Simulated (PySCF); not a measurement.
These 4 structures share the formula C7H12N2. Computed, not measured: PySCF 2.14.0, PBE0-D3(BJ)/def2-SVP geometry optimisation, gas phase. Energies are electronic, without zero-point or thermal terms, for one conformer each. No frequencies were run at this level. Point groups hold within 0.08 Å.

**Question.** Order them by energy at this level, lowest first, and give relative energies in kJ/mol.
A. `[CH2:1]=[CH:2][C@H:3]1[CH:4]=[N:5][N:6]([CH2:7][CH3:8])[CH2:9]1` with C1–C2–C3–C4 120°, N5–N6–C7–C8 -68°, C2–C3–C4–N5 101°, C4–N5–N6–C7 157°, N5–N6–C9–C3 -26°, C2–C3–C9–N6 -92°
B. `[CH2:1]=[CH:2][N:3]1[CH2:4][CH2:5][CH2:6][N:7]1[CH:8]=[CH2:9]` with C1–C2–N3–C4 -23°, C6–N7–C8–C9 138°, C2–N3–C4–C5 -145°, N3–C4–C5–C6 23°, C4–C5–C6–N7 -37°, C5–C6–N7–C8 -91°
C. `[H]/[N:9]=[CH:8]/[CH2:7]/[CH:6]=[C:4](\[CH2:3][N:2]=[CH2:1])[CH3:5]` with C1–N2–C3–C4 124°, N2–C3–C4–C5 61°, C4–C6–C7–C8 80°, C6–C7–C8–N9 -116°
D. `CC(C)(C)c1cn[nH]c1`

**Answer.** D (0.0), A (158.0), C (178.3), B (201.1).

As drawn, the lowest has an aromatic ring, an N–H bond and a quaternary carbon, which the highest lacks; the highest has a C=C bond outside aromatic rings, which the lowest lacks.

```csv
SMILES,E (Eh),E rel (kJ/mol),dipole (D),point group,"A, B, C (MHz)"
CC(C)(C)c1cn[nH]c1,-382.75166,0.0,2.26,Cs,"3115, 1179, 1053"
C=C[C@H]1C=NN(CC)C1,-382.69150,158.0,1.78,C1,"4595, 902.1, 849.3"
[H]/N=C/C/C=C(/C)CN=C,-382.68374,178.3,1.58,C1,"1865, 1382, 877.7"
C=CN1CCCN1C=C,-382.67507,201.1,2.46,C1,"2177, 1554, 1113"
```

Run times: 4 timed runs behind this (PBE0-D3(BJ)/def2-SVP geometry optimisation; inputs of 21 atoms) took 1.8 to 3 min of wall time each, on one thread of Arm Neoverse V2 or Intel Xeon 6975P-C (where recorded). Some hosts were shared, so the times are rough.
